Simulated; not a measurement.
C$_{2}$H$_{5}$GeN, SMILES `[GeH3][CH]1C=N1` at its PBE0-D4/def2-TZVP geometry, where that method's forces vanish. The species carries charge 0 and has multiplicity 1.

```
atom   x (Å)   y (Å)   z (Å)
 Ge1  -0.259   0.382   1.237
  C2   0.077  -0.650  -0.385
  C3   0.240  -0.050  -1.693
  N4   1.350  -0.340  -1.213
  H5   0.627  -0.124   2.387
  H6   0.055   1.860   0.951
  H7  -1.735   0.239   1.651
  H8  -0.180  -1.709  -0.347
  H9  -0.176   0.394  -2.588
```

(1) For each bond, give half the difference of the two atoms' forces along it (eV/Å; positive pushes the atoms apart) under PBE-D4, r2SCAN-D4, B3LYP-D4, ωB97M-V in def2-TZVPP. (An estimate is asked.)

Answers

(1) The calculation gave: 
```json
{"bond": "Ge1–C2", "length (Å)": "1.951", "PBE-D4": "-0.08", "r2SCAN-D4": "-0.05", "B3LYP-D4": "0.08", "ωB97M-V": "-0.03"}
{"bond": "Ge1–H5", "length (Å)": "1.538", "PBE-D4": "0.07", "r2SCAN-D4": "-0.05", "B3LYP-D4": "-0.03", "ωB97M-V": "-0.08"}
{"bond": "Ge1–H6", "length (Å)": "1.537", "PBE-D4": "0.07", "r2SCAN-D4": "-0.05", "B3LYP-D4": "-0.02", "ωB97M-V": "-0.07"}
{"bond": "Ge1–H7", "length (Å)": "1.540", "PBE-D4": "0.05", "r2SCAN-D4": "-0.05", "B3LYP-D4": "-0.03", "ωB97M-V": "-0.07"}
{"bond": "C2–C3", "length (Å)": "1.448", "PBE-D4": "0.36", "r2SCAN-D4": "0.21", "B3LYP-D4": "0.22", "ωB97M-V": "0.30"}
{"bond": "C2–N4", "length (Å)": "1.550", "PBE-D4": "0.70", "r2SCAN-D4": "0.47", "B3LYP-D4": "0.34", "ωB97M-V": "0.16"}
{"bond": "C2–H8", "length (Å)": "1.090", "PBE-D4": "0.02", "r2SCAN-D4": "-0.08", "B3LYP-D4": "-0.19", "ωB97M-V": "-0.16"}
{"bond": "C3–N4", "length (Å)": "1.243", "PBE-D4": "1.08", "r2SCAN-D4": "0.44", "B3LYP-D4": "0.15", "ωB97M-V": "-0.01"}
{"bond": "C3–H9", "length (Å)": "1.083", "PBE-D4": "-0.26", "r2SCAN-D4": "-0.14", "B3LYP-D4": "-0.13", "ωB97M-V": "-0.17"}
```

B3LYP here is the variant with VWN-RPA as its local correlation; programs differ in this.

Program: an electronic-structure code.

Wall-clock times of runs on this molecule (9 atoms): PBE-D4/def2-TZVPP single point, 3.5 s; PBE0-D4/def2-TZVPP single point, 3.9 s; r2SCAN-D4/def2-TZVPP single point, 7 s; B97M-V/def2-TZVPP single point, 14 s; PBE0-D4/def2-TZVP relaxation, 54 s; PBE0-D4/def2-TZVP vibrational analysis, 3 min. They ran on 2 threads of Arm Neoverse V1. The hosts were shared, so the times are rough. The program was a development build.
